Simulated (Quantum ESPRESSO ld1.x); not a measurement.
The numbers below are computed, except where a source is named.
All-electron atom: the radium ion Ra4+ in [Hg] 6p4 (the NIST ground configuration). Code: ld1.x of Quantum ESPRESSO 7.5. Model: scalar-relativistic Kohn-Sham, relativistic LDA (MacDonald-Vosko exchange, VWN5 correlation), spin-unpolarised, spherical densities, point nucleus.

Normalised radial functions P(r) = r R(r), r in bohr:

r,4f,5s
0.001601,0.0000,0.1684
0.002152,0.0000,0.1986
0.00287,0.0000,0.2278
0.003859,0.0000,0.2536
0.005188,0.0000,0.2683
0.006976,0.0001,0.2618
0.009378,0.0002,0.2211
0.01251,0.0006,0.1363
0.01682,0.0018,-0.0031
0.02261,0.0051,-0.1812
0.0304,0.0138,-0.3467
0.04087,0.0359,-0.4059
0.05451,0.0859,-0.2634
0.07329,0.1953,0.1023
0.09854,0.4030,0.4934
0.1325,0.7375,0.5230
0.1767,1.1540,-0.0023
0.2376,1.5378,-0.6983
0.3194,1.6698,-0.6946
0.4294,1.4384,0.2480
0.5773,0.9523,1.2370
0.77,0.4726,1.3594
1.035,0.1583,0.7884
1.392,0.0332,0.2539
1.871,0.0039,0.0426
2.516,0.0002,0.0032
3.356,0.0000,0.0001
4.512,0.0000,0.0000
6.066,0.0000,0.0000

4f: eigenvalue -311.21 eV, 0 radial nodes, <r> = 0.388 bohr, 90 % of the charge inside 0.605 bohr. 5s: eigenvalue -279.03 eV, 4 radial nodes at r = 0.0167, 0.0682, 0.177, 0.403 bohr, <r> = 0.732 bohr, 90 % of the charge inside 1.04 bohr.

Run time: the run behind this took 1.5 s on one thread (processor not recorded).
